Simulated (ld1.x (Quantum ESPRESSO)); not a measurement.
PBE PAW dataset for sulfur (S), non-relativistic all-electron reference.

ld1.x (Quantum ESPRESSO) 7.5 input, shortened:

```
&input
   title='S', zed=16., rel=0, dft='PBE', iswitch=3,
   config='[Ne] 3s2 3p3.5'
 /
 &inputp
   pseudotype=3, lpaw=.true., tm=.true., lloc=-1, rcloc=1.10,
   nlcc=.true., new_core_ps=.true.,
   which_augfun='PSQ', rmatch_augfun_nc=.true.
 /
4
3S  1  0   2.00   0.00  1.25  1.55  0.0
3S  1  0   0.00  -1.05  1.25  1.55  0.0
3P  2  1   3.50   0.00  0.65  0.65  0.0
3P  2  1   0.00  -0.25  0.65  0.65  0.0
 &test
   configts(1)='3s2 3p3.5'
 /
```

All-electron outer shells of the reference configuration (PBE, non-relativistic, ld1.x):

```
shell  level (eV)  outermost node (bohr)  outermost maximum (bohr)
   3s      -22.13                   0.60                      1.40
   3p      -11.72                   0.58                      1.57
```

(1) Is a potential produced?

## Answers

(1) No. ld1.x (Quantum ESPRESSO) 7.5 stopped with "invmat: error in DGETRF": a PAW channel has rcut = rcutus, so it is not pseudised and its block of the matrix B = ⟨φ|χ⟩ is zero.

The run behind this lasted 0.56 s of wall time on one thread (processor not recorded).
